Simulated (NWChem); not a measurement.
System: AlNH₆O₂; SMILES of its parts N.[OH][AlH][OH]

NWChem input:

```
start job
memory heap 200 mb stack 900 mb global 1100 mb
geometry units angstroms noautoz
  Al     0.316575     0.029800    -0.451054
  H      0.491743     0.191580    -2.034891
  O      0.630573     1.423614     0.539155
  H      1.453809     1.911806     0.536695
  O      0.559278    -1.551408     0.229459
  H      1.370860    -2.052910     0.152752
  N     -1.654442     0.026178    -0.012542
  H     -1.830349    -0.857276     0.469685
  H     -2.309336     0.120478    -0.787269
  H     -1.796772     0.797394     0.642329
end
basis spherical
  Al library def2-svp
  H library def2-svp
  O library def2-svp
  N library def2-svp
end
dft
  xc xwpbe 1.00 cpbe96 1.0 hfexch 1.00
  cam 0.1 cam_alpha 0.0 cam_beta 1.0
  iterations 150
  vectors input atomic output neutral.movecs
end
task dft energy
charge 1
dft
  odft
  mult 2
  vectors input atomic output cation.movecs
end
task dft energy
```

Structure relaxed at the PBE0/def2-SVP level.

Ions are spin-unrestricted doublets at the neutral geometry; other ion states weren't tried. Functional: LC-ωPBE (HJS hole) with def2-SVP; the question gives the range parameter ω in 1/bohr.

Question: Predict the main results of this run. (LC-wPBE (HJS exchange hole, range parameter 0.1 per bohr)/def2-SVP, vertical spin-unrestricted ions.) Quantities: vertical ionisation energy, ΔSCF (eV); −ε(HOMO) (eV).

Answer: 
- vertical ionisation energy, ΔSCF (eV): 8.98
- −ε(HOMO) (eV): 7.05
